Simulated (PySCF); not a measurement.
Someone meant to run PBE0/6-31G, IEF-PCM(water) run with PySCF on C2H8BeN2 (SMILES C[N](C)[Be][NH2]), singlet, geometry from GFN2-xTB (such geometries of metal compounds can be far from the true shape).

Input for PySCF:
```python
from pyscf import gto, scf, dft, solvent

mol = gto.M(
    atom='''
Be    0.68301237    0.57402744   -0.51969765
N     1.68589894    1.41688833   -1.28278456
H     2.64471810    1.59215778   -1.03386336
H     1.52936031    1.91588346   -2.14215342
N    -0.32157571   -0.27026346    0.24468392
C    -1.19967065    0.22806520    1.27393777
C    -0.53081257   -1.68242372    0.04277054
H    -2.25360024    0.07163966    1.00379872
H    -1.02078475   -0.28617739    2.22880218
H    -1.03317947    1.29224687    1.41722671
H    -0.33441165   -2.24669522    0.96539505
H    -1.56722714   -1.88887817   -0.25960841
H     0.13571210   -2.04650979   -0.73435227
''',
    basis='6-31g',
    verbose=3,
)

mf = dft.RKS(mol)
mf.xc = 'pbe0'
mf = mf.PCM()
mf.with_solvent.method = 'IEF-PCM'
mf.with_solvent.eps = 'water'
mf.kernel()
```

It wrote (shortened):

```
WARN: PCM is an experimental feature. It is still in testing.
Features and APIs may be changed in the future.

Traceback (most recent call last):
  File "input.py", line 28, in <module>
  File "<string>", line 2, in kernel
  File "site-packages/pyscf/scf/hf.py", line 2099, in scf
  File "site-packages/pyscf/scf/hf.py", line 132, in kernel
  File "site-packages/pyscf/solvent/_attach_solvent.py", line 88, in get_veff
  File "site-packages/pyscf/solvent/ddcosmo.py", line 764, in kernel
  File "site-packages/pyscf/solvent/pcm.py", line 470, in _get_vind
  File "site-packages/pyscf/solvent/pcm.py", line 433, in build
TypeError: unsupported operand type(s) for -: 'str' and 'float'
```

Task: Diagnose this run.

Result: Eps was given the solvent's name. The run stops with an error: `TypeError: unsupported operand type(s) for -: 'str' and 'float'`. Mend: 78.3553.
```diff
 mf.with_solvent.method = 'IEF-PCM'
-mf.with_solvent.eps = 'water'
+mf.with_solvent.eps = 78.3553
 mf.kernel()
```
The mended run converges to -205.03348 Eh.
